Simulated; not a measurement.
Results of a calculation; reference values are marked as such.
Q: The polonium ion Po68+, configuration [Ne] 3s2 3p4. Level of theory: Dirac Kohn-Sham, exchange-only PBE, spin-unpolarised, spherical densities, finite nucleus; open shells fill j = l - 1/2 first; Fermi nuclear charge, rms radius 5.5628 fm (a radial shooting solver on a logarithmic mesh with Libxc functionals).

Spin-orbit splittings of the eigenvalues, e(l+1/2) - e(l-1/2), with zeta = 2 splitting/(2l+1) and mean radii in bohr:

shell  occ.  splitting (eV)  zeta (eV)  <r> j=l-1/2  <r> j=l+1/2
2p        6            2506       1671      0.05237      0.06126
3p        4               ?          ?       0.1467       0.1601

Estimate the 3p splitting.

A: 666.6 eV (zeta = 444.4 eV).

Timing: the run behind this took 0.04 s of wall time on one thread (processor not recorded).
